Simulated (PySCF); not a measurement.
Dy(II) with different ligands

Computed with PySCF 2.14.0, PBE0, def2-SVP on the ligands, density fitting, scalar-relativistic core potentials, no spin-orbit coupling, vacuum. The metal has lcecp-0-SVP with ECP56. Each complex is relaxed within the symmetry of a template of the same shape. Distances are means of the shortest metal–ligand contacts, charges and spins Mulliken's; removal energies are rigid, with the ligand's formal charge and no counterpoise, so too large; for an anion taken off a cation in vacuum most of it is the attraction of opposite charges, and multiply charged cations can part far more cheaply with an electron moved from ligand to metal. lcecp potentials hold a fixed number of 4f electrons in the core, out of states, spins and gaps.

```csv
complex,point group,M–first ligand (Å),charge on M (e),removal of one first-named ligand (eV),"strongest infrared band, degenerate modes summed (cm⁻¹)",unstable modes (below −25 cm⁻¹)
[Dy(CH3)3(H2O)]−,Cs,2.691,0.60,4.13,–,2
```

Q: Order these by the energy to remove one first-named ligand, lowest first.
A. [DyCl3(NH3)]−
B. [Dy(BH4)3(H2O)]−
C. [DyH3(H2O)]−

A: B (3.16), A (3.75), C (4.27).

Q: What else do they give?

A: 
| complex | point group | M–first ligand (Å) | charge on M (e) | removal of one first-named ligand (eV) | strongest infrared band, degenerate modes summed (cm⁻¹) | unstable modes (below −25 cm⁻¹) |
| --- | --- | --- | --- | --- | --- | --- |
| [DyCl3(NH3)]− | C3v | 2.706 | 0.38 | 3.75 | 1076 | 0 |
| [Dy(BH4)3(H2O)]− | C1, nearly Cs | 2.501 | 0.39 | 3.16 | – | not given |
| [DyH3(H2O)]− | Cs | 2.315 | -0.05 | 4.27 | 981 | 0 |

Members with unstable modes aren't minima as they stand: saddle points kept by symmetry or, where the modes are soft, flat surfaces and noise. Moved off a saddle point of the template and relaxed again: [Dy(BH4)3(H2O)]−. One start shape was tried for each, so a minimum needn't be the lowest isomer. Oxidation states forced by the potential, rare, strongly oxidising or of another configuration in reality: [DyCl3(NH3)]−, [Dy(BH4)3(H2O)]−, [Dy(CH3)3(H2O)]−, [DyH3(H2O)]−.

Time and hardware: 15 timed runs behind this (inputs of 7 to 19 atoms) took 1.2 s to 12 min of wall time each (median 47 s), on 2 to 4 threads of Arm Neoverse V1 or Intel Xeon at 2.5 GHz (Skylake/Cascade Lake). The hosts were shared, so the times are rough.
